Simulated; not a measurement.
No3+, configuration [Rn] 5f12 7p1 (not the ground configuration). Calculated with a radial shooting solver on a logarithmic mesh with Libxc functionals: scalar-relativistic Kohn-Sham, r2SCAN, spin-polarised, spherical densities, finite nucleus; open shells are filled with parallel spins first (spin-orbit coupling, left out, can overturn this in heavy ions); meta-GGA in the generalised Kohn-Sham scheme; Fermi nuclear charge, rms radius 5.9 fm (estimated from 0.836 A^(1/3) + 0.57 fm). Some entries of the table are withheld. Estimate them.

orbital  occ.  eigenvalue (Ry)  <1/r> (bohr^-1)
1s up       1        -11034.89            149.8
1s down     1        -11034.89            149.8
2s up       1        -2155.381            35.42
2s down     1        -2155.380            35.42
2p up       3        -1716.142            27.63
2p down     3        -1716.141            27.63
3s up       1        -564.9018            12.90
3s down     1        -564.8659            12.90
3p up       3        -445.4383            10.76
3p down     3        -445.3994            10.76
3d up       5        -357.7657            9.830
3d down     5        -357.7356            9.830
4s up       1        -154.9360            5.651
4s down     1        -154.9194            5.650
4p up       3        -115.9923            4.822
4p down     3        -115.9827            4.821
4d up       5        -82.41077            4.341
4d down     5        -82.39776            4.340
4f up       7        -48.95297            3.996
4f down     7        -48.92346            3.995
5s up       1        -38.27783            2.611
5s down     1        -38.18491            2.615
5p up       3        -25.79869            2.211
5p down     3        -25.67365            2.214
5d up       5        -14.14627            1.868
5d down     5        -14.00295            1.870
6s up       1         -7.66621            1.132
6s down     1         -7.56485            1.124
6p up       3         -4.60390           0.8867
6p down     3         -4.54371           0.8802
5f up       7              (1)            1.355
5f down     5              (2)            1.349
7p up       1              (3)           0.3514

Answer. 
(1) 5f up eigenvalue (Ry): -3.43665
(2) 5f down eigenvalue (Ry): -3.30219
(3) 7p up eigenvalue (Ry): -1.49335

The run behind this took 0.3 s on one thread (processor not recorded).
